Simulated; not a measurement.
Basis sets compared for trans-[V(NCS)2(ox)2]2- (VC6S2N2O8²⁻). Total charge -2; doublet. Geometry PBE-D4/def2-SVP. The program on 2 threads of AMD EPYC 7R13 on a shared host and a share (18 GiB) of an NVIDIA H100 80GB HBM3; times are rough, and most runs start from earlier orbitals.

```xyz
19

C     0.700    1.630    2.663
C    -0.699   -1.624   -2.667
C     0.509   -2.429    1.343
C     1.885   -1.979    0.702
C    -0.509    2.427   -1.341
C    -1.885    1.976   -0.700
N     0.444    1.014    1.670
N    -0.444   -1.016   -1.669
O    -0.433   -1.557    1.062
O     0.393   -3.454    1.998
O     2.911   -2.631    0.826
O     1.737   -0.847    0.052
O     0.433    1.555   -1.061
O    -0.394    3.452   -1.995
O    -2.911    2.628   -0.823
O    -1.737    0.843   -0.050
S     1.049    2.465    4.013
S    -1.049   -2.450   -4.022
V     0.000   -0.001    0.001
```

Single mean-field runs in def2-TZVP are fitted with def2-universal-jkfit. A multiply charged anion in the gas phase is held together partly by the finite basis. At PBE-D4/def2-SVP, PBE-D4/def2-TZVP the highest occupied level of the charge -2 doublet lies above zero (up to 1.54 eV). The electron is either unbound and held by the finite basis, or the level is raised by self-interaction error. Another isomer (doublet) lies 0.20 eV lower at PBE0-D4/def2-TZVP; other spin states weren't run for this one.

```
           level  functions  energy (Eh)  HOMO (eV)  LUMO (eV)  wall time
 PBE-D4/def2-SVP        291   -2678.1372       1.54       1.80      4.7 s
PBE0-D4/def2-SVP        291   -2678.1217      -0.74       2.02      4.9 s
```

**Question.** Estimate the rows for PBE-D4/def2-TZVP (with forces), PBE0-D4/def2-TZVP.

**Answer.** 
| level | functions | energy (Eh) | HOMO (eV) | LUMO (eV) | wall time |
| --- | --- | --- | --- | --- | --- |
| PBE-D4/def2-TZVP (with forces) | 615 | -2679.6349 | 1.18 | 1.45 | 8 s |
| PBE0-D4/def2-TZVP | 615 | -2679.6161 | -1.03 | 1.88 | 7.5 s |
